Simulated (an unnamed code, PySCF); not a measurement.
**Lu(NCS)3 in two programs**

Lu(NCS)3 (singlet in the valence; each metal's 4f electrons, 14 of them, lie in its core potential, out of spins and levels), relaxed with PySCF 2.14.0, RKS B3LYP, Lu lcecp-1-SVP with ECP60, N def2-SVP, C def2-SVP, S def2-SVP; non-relativistic Hamiltonian with scalar-relativistic core potentials where named; density fitting; no spin-orbit coupling:

```xyz
10

Lu    0.0000    0.0000    0.0000
N     2.1367    0.0000    0.0000
C     3.3444    0.0000    0.0000
S     4.9262    0.0000    0.0000
N    -1.0683    1.8504    0.0000
C    -1.6722    2.8964    0.0000
S    -2.4631    4.2663    0.0000
N    -1.0684   -1.8504    0.0000
C    -1.6722   -2.8964    0.0000
S    -2.4631   -4.2662    0.0000
```

There the HOMO–LUMO gap is 3.80 eV. The 4f levels lie in the core potential and are missing.

The same geometry by the unnamed code (PBE, PAW with the 4f shell of lanthanides and the 5f shell of actinides in the valence, a periodic box with 9 Å of vacuum):

```tsv
spin-orbit coupling	gap (eV)	largest force component (eV/Å)
without	2.41	0.63
```

Question: What does the run with spin-orbit coupling give?

Answer: gap (eV): 2.40, largest force component (eV/Å): 0.66. It took 32 s on 4 threads of Intel(R) Xeon(R) 6975P-C (Granite Rapids), with other jobs on the host, peak memory 4.1 GiB.

The spin-orbit runs use fully relativistic datasets of their own, so changes of a few hundredths of an eV needn't come from the coupling.

An lcecp potential fixes the number of 4f electrons, so in runs with it no electron can move into or out of that shell.

The two programs differ in functional, so their gaps don't test each other.
